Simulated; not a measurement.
Job for the program: U-CCSD(T)/cc-pV(D+d)Z on BClH2 (SMILES BCl), a point of a bond scan (R = 1.067 Å). Files ending in .json are basis or fitting sets from the Basis Set Exchange.

Input:
```yaml
crystal:
  periodic: [false, false, false]
  atoms:
    - {symbol: B, position_ang: [-0.01674942, -0.39900588, -1.11834023]}
    - {symbol: H, position_ang: [-0.96071717, -0.48090176, -1.60859203]}
    - {symbol: H, position_ang: [1.01635248, -0.68323555, -1.62530308]}
    - {symbol: Cl, position_ang: [0.00782336, 0.18636860, 0.52235698]}
basis:
  gaussian:
    orbitals: cc-pV_D+d_Z.json
correlation: {method: ccsd_t, electrons: outside_noble_gas}
scf: {omitted_lower_state_checks: [cluster_reference]}
magnetization: {spin_polarized: true, initial_magnetization: 0}
```

The log:

```
WARN dft: RAYON_NUM_THREADS=1 ignored (pool sized by the plan → 1); use --threads N
Functional definition: HF
these checks for a lower state are left out or cut short: cluster_reference
integrals: 0.02 GiB planned
455 factors; integrals over basis functions are off by at most 8.4e-4 eV
mean field: 0.10 GiB planned
mean field evaluation 1: about -13206.9106 eV, gradient 8.1e0 eV
mean field evaluation 2: about -13206.9482 eV, gradient 8.2e0 eV
mean field evaluation 4: about -13207.4989 eV, gradient 1.0e0 eV
mean field evaluation 8: about -13207.5067 eV, gradient 8.2e-4 eV
mean field -13207.50671612 eV, -485.3669194480 hartree, gradient 4.7e-6 eV, S^2 0.000000; 0 other end points of the search recorded, 0 dependent functions left out
6 core orbitals not correlated
reference -13207.50671612 eV, -485.3669194480 hartree; 6, 6 occupied and 35, 35 virtual orbitals, 455 factors
second order -6.09408849 eV of doubles, -0.00000000 eV of singles
coupled cluster: 0.10 GiB planned
cycle   1  -6.67916366 eV  change   -5.9e-1 eV  update   5.8e-2
cycle   2  -6.86726903 eV  change   -1.9e-1 eV  update   1.8e-2
cycle   3  -6.89783654 eV  change   -3.1e-2 eV  update   9.2e-3
cycle   4  -6.89477322 eV  change    3.1e-3 eV  update   3.5e-3
cycle   5  -6.89407957 eV  change    6.9e-4 eV  update   1.1e-3
cycle   6  -6.89411340 eV  change   -3.4e-5 eV  update   2.0e-4
cycle   7  -6.89413339 eV  change   -2.0e-5 eV  update   5.0e-5
cycle   8  -6.89414141 eV  change   -8.0e-6 eV  update   1.2e-5
perturbative correction -0.16182054 eV, -0.0059467952 hartree
Total energy: -13214.56267807 eV, -485.6262212670 hartree
Checks for a lower state left out: cluster_reference
```

Self-consistency was reached.

Cost: around 0.8 core-seconds (rough).
